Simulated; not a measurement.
Program: an electronic-structure code.

The input (input.yaml):

```yaml
accuracy: low
crystal:
  lattice:
    - [7.53, 0.0, 0.0]
    - [-3.765, 6.521171, 0.0]
    - [0.0, 0.0, 13.0]
  atoms:
    - { symbol: B, position: [0.00851956, 0.0135198, 0.05597376] }
    - { symbol: "N", position: [0.23860001, 0.12740327, 0.06441602] }
    - { symbol: B, position: [0.01476808, 0.34204402, 0.06421334] }
    - { symbol: "N", position: [0.23107788, 0.4471358, 0.06837128] }
    - { symbol: B, position: [0.00700839, 0.67103836, 0.05678298] }
    - { symbol: "N", position: [0.22611604, 0.77842752, 0.06324772] }
    - { symbol: B, position: [0.33532765, 0.00314414, 0.06249262] }
    - { symbol: "N", position: [0.55950049, 0.1112044, 0.05411147] }
    - { symbol: B, position: [0.3503885, 0.34816926, 0.06654822] }
    - { symbol: "N", position: [0.57955904, 0.45869691, 0.05854459] }
    - { symbol: B, position: [0.33555046, 0.67112637, 0.06307035] }
    - { symbol: "N", position: [0.56394666, 0.78486051, 0.0542319] }
    - { symbol: B, position: [0.67554598, 0.00512286, 0.05527249] }
    - { symbol: "N", position: [0.89970807, 0.11866647, 0.05105778] }
    - { symbol: B, position: [0.67639123, 0.33426107, 0.05831666] }
    - { symbol: "N", position: [0.89875424, 0.44347082, 0.05851429] }
    - { symbol: B, position: [0.679891, 0.68115315, 0.05185438] }
    - { symbol: "N", position: [0.91140461, 0.78850277, 0.05496146] }
    - { symbol: S, position: [0.59980954, 0.46064225, 0.38223308] }
    - { symbol: H, position: [0.65837724, 0.37685719, 0.30732723] }
    - { symbol: H, position: [0.67447788, 0.63863997, 0.32278536] }
basis:
  ecutwfc: 420.0
kpoints:
  mp_grid: { grid: [2, 2, 1] }
hamiltonian:
  xc: pbe
scf:
  occupations: { method: fermi_dirac, width: 0.02 }
  lower_state_search: "off"
  max_iter: 5
md:
  timestep: 0.5
  n_steps: 25
  ensemble: nvt_nose_hoover
  temperature: 600.0
  initial_velocities: maxwell_boltzmann
  seed: 269479
  nose_hoover: { tau: 200.0, chain_length: 3 }
```

Launched with:

```bash
$ dft run input.yaml --threads 1 --pin off --max-ram 3072MiB --backend cpu --events-out ev --progress --plain --runs-dir out
```

Problem. Does this input run?

Solution. The calculation stopped without meeting its thresholds.

```
[...]
Error: did not converge after 5 iterations: dr2 = 4.32e-6 (threshold 2.10e-8), under the density mixer `msr1`, which `scf.mixing.algorithm: auto` chose by the deck's other keys (type `scf.mixing.algorithm: msr1` to keep it); raise `scf.max_iter`, which need not help a stalled SCF, or adjust the mixing (`scf.mixing`) or, under a smearing, its width (`scf.occupations.width`, in either direction: another width is another result); this run sums exchange and correlation on more points than the dense …
```

The PBE dynamics run behind this (21 atoms in its input) lasted 4.5 s of wall time on one thread of Intel Xeon 6975P-C (Granite Rapids), with a peak memory of 0.75 GiB. The host was shared, and the program was a development build.
